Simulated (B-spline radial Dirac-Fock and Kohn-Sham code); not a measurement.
## Compton profile of Am²⁶⁺

System: the Am²⁶⁺ ion, configuration 1s2 2s2 2p6 3s2 3p6 3d10 4s2 4p6 4d10 4f14 5s2 5p6 5d1.

Input of the calculation (task.json; shells as n, l, electrons):

```json
{"items": [{
  "Z": 95,
  "q": 26,
  "cfg": [[1, 0, 2], [2, 0, 2], [2, 1, 6], [3, 0, 2], [3, 1, 6], [3, 2, 10], [4, 0, 2], [4, 1, 6], [4, 2, 10], [4, 3, 14], [5, 0, 2], [5, 1, 6], [5, 2, 1]],
  "A": 243,
  "rrms": 5.9048,
  "do": ["scatter"],
  "s": [0.0, 0.08, 0.09, 0.11, 0.14, 0.17, 0.2, 0.24, 0.29, 0.35, 0.42, 0.51, 0.62, 0.74, 0.9, 1.08, 1.31, 1.57, 1.9, 2.29, 2.76, 3.33, 4.02],
  "pz": [0, 0.1, 0.2, 0.3, 0.4, 0.5, 0.6, 0.8, 1.0, 1.2, 1.4, 1.6, 1.8, 2.0, 2.5, 3.0, 4.0, 5.0, 7.0, 10.0, 15.0, 20.0, 30.0, 40.0, 60.0, 100.0],
  "hv_scatter": [1000, 2000, 10000, 17479.3, 20000, 30000, 200000, 1000000]
}]}
```

Run with: `python xray_run.py task.json out`

The computed values come from a B-spline atomic structure program: the impulse approximation on relativistic Hartree-Fock (Dirac-Fock) wave functions, averaged over the configuration. pz is in atomic units of momentum; subshell profiles are per electron, for a selection of subshells; open shells are spread over both j values by their weights.

```
 pz   J total   J 3p1/2   J 4p3/2   J 5p1/2   J 5d5/2
  0     3.869    0.0323    0.0751     0.130     0.113
0.3     3.859    0.0323    0.0751     0.130     0.113
0.4     3.852    0.0323    0.0751     0.130     0.113
0.5     3.842    0.0323    0.0751     0.130     0.113
0.6     3.830    0.0323    0.0751     0.130     0.113
0.8     3.798    0.0323    0.0750     0.130     0.113
  1     3.757    0.0323    0.0750     0.129     0.113
1.2     3.707    0.0323    0.0748     0.127     0.113
1.4     3.646    0.0323    0.0746     0.124     0.112
1.6     3.577    0.0323    0.0744     0.121     0.112
1.8     3.499    0.0323    0.0739     0.116     0.110
  2     3.414    0.0323    0.0734     0.111     0.108
2.5     3.181    0.0322    0.0713    0.0925     0.100
  3     2.943    0.0322    0.0681    0.0715    0.0865
  4     2.534    0.0319    0.0581    0.0346    0.0512
  5     2.243    0.0314    0.0450    0.0165    0.0232
  7     1.761    0.0295    0.0206    0.0124   0.00796
 10     1.108    0.0241   0.00649   0.00554   0.00593
 15    0.5619    0.0126   0.00514   0.00131  0.000920
 20    0.3230   0.00490   0.00216  0.000992  0.000590
 30    0.1307   0.00122  0.000397  0.000134  0.000304
 40   0.06368   0.00114  0.000356  7.60e-05  8.65e-05
 60   0.02119  0.000567  0.000119  4.53e-05  6.95e-06
100  0.005121  8.54e-05  9.29e-06  6.94e-06    < 1e-6
```

J(0) = 3.869. The 5p3/2 subshell gives the largest part, 15 %.

Mean momentum ⟨p⟩ by subshell (a.u.): 1s1/2 119, 2s1/2 42.1, 2p1/2 54.5, 2p3/2 42.9, 3s1/2 20.8, 3p1/2 24.7, 3p3/2 21.2, 3d3/2 25.5, 3d5/2 24.5, 4s1/2 11.2, 4p1/2 12.6, 4p3/2 11.2, 4d3/2 12.6, 4d5/2 12.2, 4f5/2 13.5, 4f7/2 13.3, 5s1/2 6.19, 5p1/2 6.73, 5p3/2 6.19, 5d3/2 6.66, 5d5/2 6.51.
